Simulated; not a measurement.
Reactions of CH5BSSi, SMILES `BC([SiH3])=S`.

Computed with an electronic-structure code on PBE0-D4/def2-TZVP structures; ΔE is electronic, products minus reactants. CCSD(T)/CBS adds triple-zeta CCSD(T) − MP2 to the extrapolated MP2 energy (def2 sets, frozen cores). This one scheme is used for every species. DFT in def2-TZVPP. Elements past krypton have def2 core potentials. For Br, Ge, In, Se outer-core shells are correlated without core-valence functions, which leaves a few kJ/mol of doubt a bond. Scalar relativity is left out up to krypton. Each species was taken in one conformer, which may not be the lowest. Close contacts that the SMILES don't draw, and that count in the energies: S···B 2.10 Å in `BC([SiH3])=S`; N···B 1.76 Å in `B/C=[N]\[AlH][SiH3]`; S···B 2.17 Å in `BC=S`; Br···B 2.32 Å in `BCBr`.

| reaction | MP2/CBS(def2) (kcal/mol) | PBE-D4 (kcal/mol) | ωB97M-V (kcal/mol) |
| --- | --- | --- | --- |
| `BC([SiH3])=S` + `C=[N][AlH][SiH3]` → `B/C=[N]\[AlH][SiH3]` + `[SiH3]C=S` | 1.7 | 4.2 | 2.5 |
| `BC([SiH3])=S` + `C=C[NH][GeH3]` → `B[N]([GeH3])C=C` + `[SiH3]C=S` | -23.9 | -18.5 | -23.5 |
| `BC([SiH3])=S` + `SC1CO1` → `[SiH3]SC1CO1` + `BC=S` | -11.1 | -10.6 | -10.8 |
| `BC([SiH3])=S` + `CBr` → `BCBr` + `[SiH3]C=S` | 6.8 | 9.6 | 6.6 |
| `BC([SiH3])=S` + `CC(=O)O` → `CC(=O)O[SiH3]` + `BC=S` | -15.7 | -12.4 | -16.0 |
| `BC([SiH3])=S` + NH₃ → `NC([SiH3])=S` + BH₃ | 7.6 | 8.0 | 5.6 |
| `BC([SiH3])=S` + `C[SeH]` → `B[Se]C` + `[SiH3]C=S` | -12.8 | -9.4 | -11.7 |
| `BC([SiH3])=S` + `[OH][In]([OH])[OH]` → `[OH][In]([OH])[O][SiH3]` + `BC=S` | -20.5 | -16.2 | -20.5 |
| `BC([SiH3])=S` + CH₃NH₂ → `BNC` + `[SiH3]C=S` | -25.4 | -22.6 | -26.9 |
| `BC([SiH3])=S` + `NC(O)(O)F` → `OC(O)(F)N[SiH3]` + `BC=S` | -6.6 | -4.3 | -7.2 |

Problem. Give the CCSD(T)/CBS values in the same order. (Best estimate.)

Solution. Computed: 2.3, -25.1, -10.6, 5.9, -15.9, 7.5, -13.7, -20.8, -26.8, -6.6 kcal/mol.

Largest T1 diagnostic: 0.021, for `BC=S`.

Wall-clock times of runs on species here (4 to 13 atoms): PBE-D4/def2-TZVPP single point (24 runs), 0.65 to 9.5 s each on 2 to 4 threads, plus one NVIDIA H100 GPU for one of the runs; PBE0-D4/def2-TZVP vibrational analysis (20 runs), 3.5 s to 4.6 min each on 2 to 4 threads. They ran on various AMD EPYC, Arm Neoverse and Intel Xeon processors (where recorded). Some hosts and some GPUs were shared, so the times are rough. The program was a development build.
